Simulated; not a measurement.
Values are calculated unless marked as measured or tabulated.
Species: Am LXV. Configuration: [Ar] 3d10 4s2 4p1.

Code: a radial shooting solver on a logarithmic mesh with Libxc functionals. Model: scalar-relativistic Kohn-Sham, exchange-only LDA, spin-polarised, spherical densities, point nucleus; open shells are filled with parallel spins first (spin-orbit coupling, left out, can overturn this in heavy ions).

Energy parts (hartree):
| part | energy |
|---|---|
| total | -26781.9800 |
| kinetic | 32638.2672 |
| electron-nucleus | -63243.5811 |
| Hartree | 4144.4627 |
| exchange | -321.1288 |

Orbitals (lengths in bohr, moments of r in powers of bohr; r(max) is where P^2 peaks):
orbital  occ.  eigenvalue (hartree)    r(max)
1s up       1             -4763.684  0.007646
1s down     1             -4763.619  0.007646
2s up       1             -1020.192   0.04586
2s down     1             -1020.152   0.04587
2p up       3             -863.6160   0.03957
2p down     3             -863.5630   0.03957
3s up       1             -361.9836    0.1290
3s down     1             -361.9218    0.1290
3p up       3             -318.3207    0.1322
3p down     3             -318.2505    0.1322
3d up       5             -284.1914    0.1076
3d down     5             -284.1290    0.1076
4s up       1             -178.9809    0.2708
4s down     1             -178.6682    0.2707
4p up       1             -162.5062    0.2846
4p down     0             -162.1851    0.2844

The highest occupied level is 4p up at -4422.0 eV. Spin moment in Bohr magnetons: 1. Summed over all electrons, <r^2> = 0.6646 bohr^2, which gives a Langevin (diamagnetic) susceptibility term of -0.526 x 10^-6 cm^3/mol. For comparison, the ionisation energy in NIST's Atomic Spectra Database is 4733 eV (theoretical). In exact Kohn-Sham theory the highest level is minus the ionisation energy; the functional's error, spin-orbit coupling or QED terms that a run lacks, the filling of open shells and the uncertainty of a tabulated value can all part the two.

Timing: the calculation behind this needed 0.18 s of wall time on one thread (processor not recorded).
